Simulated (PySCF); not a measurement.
PySCF was given this input for the 2-methyl-1-propenyl radical (C4H7), with one methyl C–H bond stretched to 1.6 times its length:
```python
from pyscf import gto, scf, dft

mol = gto.Mole()
mol.atom = '''
    C    -0.01583438    0.01152779    1.49894858
    C    -0.00222843    0.02374520    0.20492787
    H    -0.02223869   -0.69129602    2.29786866
    C     0.00269449    1.29161997   -0.60733811
    H    -0.00662782    2.16401956    0.03942821
    H     0.89090871    1.32760594   -1.23693731
    H    -0.87224194    1.32254452   -1.25552371
    C     0.01033407   -1.24161286   -0.64220029
    H     0.00387481   -2.66332499    0.35769861
    H    -0.86735589   -1.25472468   -1.28612343
    H     0.90146410   -1.24964698   -1.26747727
'''
mol.basis = 'sto-3g'
mol.spin = 1
mol.verbose = 4
mol.build()

mf = dft.UKS(mol)
mf.xc = 'lda,vwn'
mf.kernel()
mf.analyze()
```

### Question
What does this run give for the total energy, <S^2>, HOMO energy, nuclear repulsion energy, dipole moment, number of basis functions?

### Answer

| Property | Value |
|---|---|
| total energy | -153.0058 Eh |
| <S^2> | 0.760 |
| HOMO energy | -2.48 eV |
| nuclear repulsion energy | 110.6794 Eh |
| dipole moment | 0.64 D |
| number of basis functions | 27 |

These values belong to the state on which the SCF converged, which isn't shown to be the lowest.
